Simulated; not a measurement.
A set of 12 reactions (substitution), with CCSD(T)/CBS values in kJ/mol:

| reaction | ΔE |
| --- | --- |
| `B/C=C/CCl` + H–F → `B/C=C/CF` + HCl | 26.1 |
| `C=CCC1CO1` + H–F → `FCC1CO1` + `C=C` | 62.0 |
| `CC(F)CF` + `F[Si](S)(Cl)Cl` → `CS[Si](F)(Cl)Cl` + `FCCF` | 25.8 |
| `C[Se][Ga]([Cl])[Cl]` + `C[N](C)[Cd][SH]` → `C[S][Cd][N](C)C` + `[Cl][Ga]([Cl])[SeH]` | 23.8 |
| `C[O][Mo](=[O])(=[S])[Cl]` + `N=C(O)Cl` → `C/N=C(/O)Cl` + `[O]=[Mo]([OH])(=[S])[Cl]` | -14.4 |
| `CC[CH2][AlH][CH3]` + `C=C(N)N` → `C=C(N)NC` + `C[CH2][AlH][CH3]` | 38.2 |
| `CC[CH2][Zn][CH3]` + `[NH2][Cd][OH]` → `C[O][Cd][NH2]` + `CC[CH2][ZnH]` | 100.3 |
| `CC[CH2][AlH][CH3]` + H–F → `[CH3][AlH][CH2]F` + `CC` | 69.5 |
| `FC(Cl)CBr` + `O[SiH3]` → `FC(Cl)O[SiH3]` + `CBr` | 19.0 |
| `CC[CH2][AlH][CH3]` + `OB(S)S` → `COB(S)S` + `CC[CH2][AlH2]` | 93.7 |
| `CC([SiH3])Br` + H–F → `FC([SiH3])Br` + CH₄ | 64.1 |
| `CC(F)CF` + `N[SiH2][SiH3]` → `FCN[SiH2][SiH3]` + `CCF` | 14.0 |

Calculated with an electronic-structure code (gas phase, PBE0-D4/def2-TZVP geometries, no zero-point term in ΔE). CCSD(T)/CBS adds triple-zeta CCSD(T) − MP2 to the extrapolated MP2 energy (def2 sets, frozen cores). This one scheme is used for every species. Double bonds are as drawn, so ΔE can hold a change between cis and trans. Functionals use def2-TZVPP. B3LYP here is the variant with VWN-RPA as its local correlation; programs differ in this. Elements past krypton have def2 core potentials. For Br, Cd, Ga, Mo, Se outer-core shells are correlated without core-valence functions, which leaves a few kJ/mol of doubt a bond. Scalar relativity is left out up to krypton. Each species was taken in one conformer, which may not be the lowest.

(1) Give the mean, mean absolute and largest difference (level minus CCSD(T)/CBS, kJ/mol) for: PBE-D4, r2SCAN-D4, PBE0-D4, B3LYP-D4, ωB97X-V, B2PLYP, PBE, PBE0, B3LYP, MP2/def2-TZVPP, SCS-MP2/def2-TZVPP, HF/def2-QZVPP, SCS-MP2/def2-QZVPP, HF/CBS(def2). (An estimate is asked.)

The largest T1 diagnostic in the set is 0.024, for `[O]=[Mo]([OH])(=[S])[Cl]` (customary mark 0.02).

CCSD(T)/CBS is a level of theory with its own doubt, and the functionals carry their triple-zeta basis error, so these figures describe this set and don't rank the functionals.

## Answers

(1) The calculation gave: 
```json
{"level": "PBE-D4", "mean": "-7.9", "mean absolute": "7.9", "largest": "-20.3"}
{"level": "r2SCAN-D4", "mean": "-7.2", "mean absolute": "7.7", "largest": "-21.7"}
{"level": "PBE0-D4", "mean": "-5.4", "mean absolute": "5.5", "largest": "-11.0"}
{"level": "B3LYP-D4", "mean": "-9.8", "mean absolute": "10.3", "largest": "-21.0"}
{"level": "ωB97X-V", "mean": "-8.6", "mean absolute": "8.7", "largest": "-17.8"}
{"level": "B2PLYP", "mean": "-7.6", "mean absolute": "8.0", "largest": "-18.8"}
{"level": "PBE", "mean": "-9.8", "mean absolute": "9.8", "largest": "-25.8"}
{"level": "PBE0", "mean": "-7.1", "mean absolute": "7.1", "largest": "-15.9"}
{"level": "B3LYP", "mean": "-12.9", "mean absolute": "13.3", "largest": "-33.0"}
{"level": "MP2/def2-TZVPP", "mean": "3.2", "mean absolute": "3.6", "largest": "9.3"}
{"level": "SCS-MP2/def2-TZVPP", "mean": "-2.2", "mean absolute": "2.7", "largest": "-6.0"}
{"level": "HF/def2-QZVPP", "mean": "-14.4", "mean absolute": "16.2", "largest": "-34.3"}
{"level": "SCS-MP2/def2-QZVPP", "mean": "-0.7", "mean absolute": "1.4", "largest": "-3.4"}
{"level": "HF/CBS(def2)", "mean": "-14.4", "mean absolute": "16.2", "largest": "-34.4"}
```

Wall times of runs on species here (2 to 16 atoms): PBE-D4/def2-TZVPP single point (42 runs), 0.2 to 10 s each on 2 to 4 threads, plus one NVIDIA H100 GPU for 3 of the runs; B3LYP-D4/def2-TZVPP single point (42 runs), 0.25 to 14 s each on 2 to 4 threads, plus one NVIDIA H100 GPU for 3 of the runs; wB97X-V/def2-TZVPP single point (42 runs), 0.4 to 16 s each on 2 to 4 threads, plus one NVIDIA H100 GPU for 3 of the runs; CCSD(T)/def2-QZVPP single point (9 runs), 0.75 s to 4.8 min each on 2 threads, plus one NVIDIA H100 GPU for 5 of the runs; PBE0-D4/def2-TZVP relaxation (42 runs), 0.65 s to 2.1 min each on 2 to 4 threads, plus one NVIDIA H100 GPU for 3 of the runs; PBE0-D4/def2-TZVP vibrational analysis (32 runs), 1.2 s to 4.7 min each on 2 to 4 threads, plus one NVIDIA H100 GPU for 2 of the runs. They ran on various AMD EPYC, Arm Neoverse and Intel Xeon processors (where recorded). Some hosts and some GPUs were shared, so the times are rough. The program was a development build.
